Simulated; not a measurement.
Reactions of `B[CH](B)[AlH2]`.

Isolated molecules relaxed with PBE0-D4/def2-TZVP; ΔE leaves out vibrations. CCSD(T)/CBS is the MP2 limit (def2-TZVPP, def2-QZVPP) plus CCSD(T) − MP2 in def2-TZVPP, frozen cores. This one scheme is used for every species. Double bonds are as drawn, so ΔE can hold a change between cis and trans. DFT in def2-TZVPP. For Se outer-core shells are correlated without core-valence functions, which leaves a few kJ/mol of doubt a bond. Scalar relativity is left out up to krypton. One conformer a species, not always the lowest. Close contacts that the SMILES don't draw, and that count in the energies: H···Al 2.01 Å in `B[CH](B)[AlH2]`; H···Al 2.02 Å in `B[NH][Al]([F])[SH]`; Se···B 2.31 Å in `BC(O)=[Se]`.

| reaction | HF/CBS(def2) (kcal/mol) | B2PLYP (kcal/mol) | r2SCAN-D4 (kcal/mol) | MP2/CBS(def2) (kcal/mol) |
| --- | --- | --- | --- | --- |
| `B[CH](B)[AlH2]` + CH₃NH₂ → `BNC` + `B[CH2][AlH2]` | -29.8 | -26.0 | -21.7 | -22.8 |
| `B[CH](B)[AlH2]` + `[NH2][Al]([F])[SH]` → `B[NH][Al]([F])[SH]` + `B[CH2][AlH2]` | -19.0 | -16.3 | -14.0 | -14.3 |
| `B[CH](B)[AlH2]` + `CCCF` → `BC(F)CC` + `B[CH2][AlH2]` | 9.7 | 15.3 | 18.9 | 17.9 |
| `B[CH](B)[AlH2]` + `C[SiH](F)P` → `BP[SiH](C)F` + `B[CH2][AlH2]` | -1.6 | 1.9 | 4.5 | 3.7 |
| `B[CH](B)[AlH2]` + `O[SiH2]S[SiH3]` → `BO[SiH2]S[SiH3]` + `B[CH2][AlH2]` | -27.6 | -20.1 | -15.4 | -17.0 |
| `B[CH](B)[AlH2]` + `NCF` → `FC[NH][AlH2]` + `BCB` | -13.9 | -5.9 | -0.8 | -3.2 |
| `B[CH](B)[AlH2]` + `OC=S` → `[AlH2][O]C=S` + `BCB` | -28.1 | -17.5 | -11.4 | -14.4 |
| `B[CH](B)[AlH2]` + `C/C=C/N` → `C/C=C\[NH][AlH2]` + `BCB` | -16.0 | -8.9 | -4.1 | -6.8 |
| `B[CH](B)[AlH2]` + `OC=[Se]` → `BC(O)=[Se]` + `B[CH2][AlH2]` | 1.8 | 0.7 | 1.6 | 2.5 |
| `B[CH](B)[AlH2]` + H–F → `BF` + `B[CH2][AlH2]` | -32.4 | -23.6 | -18.3 | -17.8 |

**Question.** Give the CCSD(T)/CBS values in the same order. (Estimate.)

**Answer.** Computed: -23.0, -15.0, 17.0, 3.6, -17.6, -3.4, -14.4, -6.6, 2.9, -18.8 kcal/mol.

Largest T1 diagnostic: 0.019, for `BC(O)=[Se]`.

Wall times of runs on species here (2 to 13 atoms): PBE0-D4/def2-TZVPP single point (23 runs), 0.15 to 6 s each on 2 to 4 threads; CCSD(T)/def2-QZVPP single point (3 runs), 0.75 to 38 s each on 2 threads; PBE0-D4/def2-TZVP relaxation (23 runs), 0.76 s to 2.5 min each on 2 to 4 threads; PBE0-D4/def2-TZVP vibrational analysis (19 runs), 1.2 s to 3 min each on 2 to 4 threads. They ran on various AMD EPYC, Arm Neoverse and Intel Xeon processors (where recorded). Some hosts were shared, so the times are rough. The program was a development build.
